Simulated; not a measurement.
Cost and result up the ladder for Ge(tBu)Cl3 (C4H9Cl3Ge) (17 atoms). Total charge 0; singlet. Geometry: PBE0-D4/def2-SVP.

```xyz
17

C    -0.161    0.017   -0.134
C    -1.391    0.425    0.674
C    -0.350   -1.350   -0.790
C     0.212    1.083   -1.162
Cl    3.154   -0.708    0.112
Cl    0.952   -1.620    2.634
Cl    1.722    1.725    2.128
Ge    1.342   -0.139    1.122
H    -2.258    0.522   -0.001
H    -1.643   -0.325    1.439
H    -1.246    1.393    1.177
H    -0.584   -2.129   -0.048
H     0.547   -1.663   -1.345
H    -1.189   -1.301   -1.504
H     1.119    0.809   -1.723
H     0.384    2.063   -0.689
H    -0.611    1.198   -1.887
```

The program on 4 threads of Arm Neoverse V1 on a shared host. Times are rough, and most runs start from the orbitals of an earlier one. ωB97M-V/def2-TZVP serves as the yardstick here, not as an exact answer. Differences are given only for rows in sets of like size (and for xTB, whose basis is part of the method), since another set adds its own error. Binding counts from free atoms at the same level (C triplet, Cl doublet, Ge triplet, H doublet; other spins of the atoms weren't run), without zero-point energy or a counterpoise term.

Correlated methods freeze 28 core orbitals; core or outer-core shells of Ge are correlated, in sets that lack core-valence functions.

Correlated methods converge slowly with the basis.

| level | functions | wall time |
| --- | --- | --- |
| HF/STO-3G | 74 | 0.6 s |
| PBE-D4/def2-SVP | 187 | 3.5 s |
| PBE0-D4/def2-SVP | 187 | 6 s |
| PBE-D4/def2-TZVP (with forces) | 337 | 9 s |
| HF/def2-TZVP | 337 | 13 s |
| r2SCAN-D4/def2-TZVP | 337 | 14 s |
| MP2/def2-TZVP | 337 | 16 s |
| PBE0-D4/def2-TZVP | 337 | 19 s |
| ωB97M-V/def2-TZVP | 337 | 37 s |

Problem. Estimate what each level gives for the binding energy per atom (eV).

Solution. 
```json
{"level": "HF/STO-3G", "binding energy per atom (eV)": "3.71", "difference from ωB97M-V/def2-TZVP (eV)": "–"}
{"level": "PBE-D4/def2-SVP", "binding energy per atom (eV)": "3.97", "difference from ωB97M-V/def2-TZVP (eV)": "–"}
{"level": "PBE0-D4/def2-SVP", "binding energy per atom (eV)": "3.93", "difference from ωB97M-V/def2-TZVP (eV)": "–"}
{"level": "PBE-D4/def2-TZVP (with forces)", "binding energy per atom (eV)": "3.94", "difference from ωB97M-V/def2-TZVP (eV)": "0.06"}
{"level": "HF/def2-TZVP", "binding energy per atom (eV)": "2.89", "difference from ωB97M-V/def2-TZVP (eV)": "-0.98"}
{"level": "r2SCAN-D4/def2-TZVP", "binding energy per atom (eV)": "3.89", "difference from ωB97M-V/def2-TZVP (eV)": "0.01"}
{"level": "MP2/def2-TZVP", "binding energy per atom (eV)": "3.82", "difference from ωB97M-V/def2-TZVP (eV)": "-0.06"}
{"level": "PBE0-D4/def2-TZVP", "binding energy per atom (eV)": "3.90", "difference from ωB97M-V/def2-TZVP (eV)": "0.02"}
{"level": "ωB97M-V/def2-TZVP", "binding energy per atom (eV)": "3.88", "difference from ωB97M-V/def2-TZVP (eV)": "0.00"}
```
